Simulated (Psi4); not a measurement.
Intended: CH$_{3}$Li, charge -1, doublet, geometry from GFN2-xTB (such geometries of metal compounds can be far from the true shape) (a state made from the parent by changing its charge; the spin is typed, not shown lowest) (a gas-phase anion, which may not be bound at this level), B3LYP/def2-TZVP (Psi4).

Here is a job for Psi4.
```
memory 2 GB

molecule {
-1 2
Li   -1.20662055   -0.71723209   -1.05828569
C     0.29200003    0.17356889    0.25610326
H     0.88001435   -0.55142896    0.87715171
H    -0.10349501    0.89346180    1.01926889
H     1.09134210    0.76825007   -0.25818308

set {
  basis def2-tzvp
  reference uks
}

energy('b3lyp')
print_variables()
```

The log (banner, timings and long lists left out):

```
Traceback (most recent call last):
  File "psi4", line 375, in <module>

  File "<string>", line 15
SyntaxError: '{' was never closed

!--------------------------------!
!                                !
!  '{' was never closed          !
!                                !
!--------------------------------!
```

What went wrong, and how is it mended?

The molecule block isn't closed. The program stops before any SCF cycle: `SyntaxError: '{' was never closed`. Mend: close it with }.
```diff
+}
```
The mended run converges to -47.42643 Eh.
